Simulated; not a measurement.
All-electron atom: Lr XLIV in [Kr] 4d10 4f14 (the NIST ground configuration). Method: Dirac Kohn-Sham, PBE, spin-unpolarised, spherical densities, point nucleus; computed with a radial shooting solver on a logarithmic mesh with Libxc functionals.

Normalised radial functions P(r) = r R(r) (large component), r in bohr:

```
   r/bohr * 4p1/2 (the largest magnitude, 2.29, reaches the edge; | marks zero)
0.0007009                             |*
0.0007903                             |*
 0.000891                             |*
 0.001005                             |*
 0.001133                             |*
 0.001277                             | *
  0.00144                             | *
 0.001624                             | *
 0.001845                             | *
 0.002081                             | *
 0.002346                             |  *
 0.002645                             |  *
 0.002982                             |  *
 0.003362                             |   *
 0.003791                             |   *
 0.004274                             |   *
 0.004819                             |    *
 0.005434                             |    *
 0.006127                             |     *
 0.006908                             |      *
 0.007788                             |      *
 0.008781                             |       *
 0.009901                             |        *
  0.01116                             |         *
  0.01259                             |         *
  0.01419                             |          *
    0.016                             |          *
  0.01804                             |           *
  0.02034                             |           *
  0.02312                             |          *
  0.02607                             |         *
  0.02939                             |        *
  0.03314                             |      *
  0.03736                             |   *
  0.04212                             |*
   0.0475                          *  |
  0.05355                      *      |
  0.06038                   *         |
  0.06808               *             |
  0.07676             *               |
  0.08654             *               |
  0.09758              *              |
     0.11                  *          |
    0.124                       *     |
   0.1399                             | *
   0.1577                             |        *
   0.1778                             |                *
   0.2005                             |                      *
    0.226                             |                         *
   0.2548                             |                          *
   0.2896                             |                        *
   0.3266                             |                    *
   0.3682                             |               *
   0.4151                             |          *
   0.4681                             |      *
   0.5278                             |   *
    0.595                             | *
   0.6709                             |*
   0.7564                             *
   0.8529                             *
   0.9616                             *
```

4p1/2: eigenvalue -3419.1 eV, 2 radial nodes at r = 0.0434, 0.136 bohr, <r> = 0.258 bohr, 90 % of the charge inside 0.374 bohr.

The calculation behind this took 0.12 s on one thread (processor not recorded).
